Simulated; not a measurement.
Results of a calculation; reference values are marked as such.
Question: Neutral roentgenium, [Rn] 5f14 6d10 7s1. Code: a radial shooting solver on a logarithmic mesh with Libxc functionals. Model: non-relativistic Kohn-Sham, exchange-only PBE, spin-polarised, spherical densities, point nucleus. Every spin shell is full or empty, so the densities are truly spherical. Functionals are evaluated on that one density, not self-consistently. Rank these exchange functionals by their error against the exact value of the orbitals, and give that value: LDA, B88, revPBE, RPBE, PW86, OPTX, WC, G96, SCAN, MS2, TASK.

Answer: Exact: -586.827 hartree. From best to worst, with 100 (|E| - |E exact|)/|E exact| (equal figures are ties): B88 +0.02, SCAN -0.06, RPBE -0.26, revPBE -0.29, G96 +0.45, PW86 -0.52, WC -0.56, MS2 -0.71, TASK -1.62, OPTX +2.24, LDA -3.29.

Cost: the calculation behind this took 0.35 s of wall time on one thread (processor not recorded).
